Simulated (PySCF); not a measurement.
**From a computed spectrum to the compound**

A species of 5 atoms with charge 1 has these harmonic modes (PBE, small Gaussian bases with core potentials, PySCF 2.14.0):

| cm⁻¹ | km/mol | symmetry |
| --- | --- | --- |
| 66 | 4.2 | πu |
| 66 | 4.2 | πu |
| 209 | 0.0 | πg |
| 209 | 0.0 | πg |
| 294 | 1.7 | πu |
| 294 | 1.7 | πu |
| 384 | 0.0 | σg+ |
| 472 | 24.9 | σu+ |
| 2215 | 0.0 | σg+ |
| 2220 | 275.3 | σu+ |

Which species is it, and in which structure?

[Tl(CN)2]+ (singlet):
```xyz
5

Tl    0.0000    0.0000    0.0000
C     2.0511    0.0000    0.0000
N     3.2271    0.0000    0.0000
C    -2.0511    0.0000    0.0000
N    -3.2271    0.0000    0.0000
```
Ideal gas at 298.15 K and 1 bar: S = 323.6 J/(mol K), Cp = 86.8 J/(mol K), H − H(0 K) = 19.5 kJ/mol (rigid rotor, harmonic modes, spin degeneracy alone). 
 The answer isn't unique; the calculation gave this one.

Time and hardware: the PySCF run behind this (5 atoms in its input) needed 13 s of wall time on 2 threads of Arm Neoverse V2. The host was shared with other jobs, which can slow a run.
